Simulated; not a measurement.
Frontier orbitals of C3H3ClZn (`CC#[C][Zn][Cl]`).

```xyz
8

C     0.169    1.672   -0.512
C     0.030    0.294   -0.090
C    -0.087   -0.860    0.263
Zn   -0.265   -2.621    0.803
Cl   -0.466   -4.610    1.413
H    -0.350    2.344    0.176
H     1.221    1.965   -0.543
H    -0.252    1.817   -1.510
```

Charge 0, multiplicity 1. For Zn the d shell is correlated and the shells below it are frozen. Scalar relativity is left out up to krypton. The structure was optimised at the PBE0-D4/def2-TZVP level. Basis def2-TZVPP.

Orbital energies of one run (eV). Highest occupied ones, from the top: -6.79, -6.79, -7.93, -7.93, -9.22, -9.85, -11.25, -11.26, -12.40, -12.98, -12.98, -13.09, -13.09, -13.86. Empty: -1.29, -1.29, -1.12, 0.56, 1.37, 1.37.

Problem. Which functional gave them?
A. B3LYP
B. ωB97X-V
C. B97M-V
D. CAM-B3LYP

Solution. C. HOMO energies: B97M-V -6.79, CAM-B3LYP -9.12, B3LYP -7.55, ωB97X-V -10.12 eV.

B3LYP here is the variant with VWN-RPA as its local correlation; programs differ in this.

Wall-clock times of runs on this molecule (8 atoms): PBE0-D4/def2-TZVPP single point, 3.2 s; wB97X-V/def2-TZVPP single point, 7.5 s; PBE0-D4/def2-TZVP relaxation, 24 s; PBE0-D4/def2-TZVP vibrational analysis, 1.9 min. They ran on 4 threads of Arm Neoverse V2. The hosts were shared, and the program was a development build.
